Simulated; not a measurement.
Results at the PBE0-D4/def2-TZVP geometry: HOMO energy (PBE/def2-TZVPP) -6.01 eV; size of the dipole moment (PBE/def2-TZVPP) 2.12 D; HOMO–LUMO gap (PBE/def2-TZVPP) 6.20 eV.

Each molecule was computed in one conformer, which needn't be the lowest.

Question: Which molecule gave them?
A. `COC1=C(F)C1`
B. `BC(C=O)[SiH2]Cl`
C. `C#COC(C)F`
D. `B[SiH]([SiH3])Cl`

Answer: C. The others give `B[SiH]([SiH3])Cl`: -6.71, 1.30, 3.00; `BC(C=O)[SiH2]Cl`: -6.17, 2.43, 3.09; `COC1=C(F)C1`: -5.18, 2.50, 5.36.

Wall-clock time of a run on species here: PBE0-D4/def2-TZVP vibrational analysis, 3.1 min. It ran on 2 threads of Arm Neoverse V2. Shared host; development build.
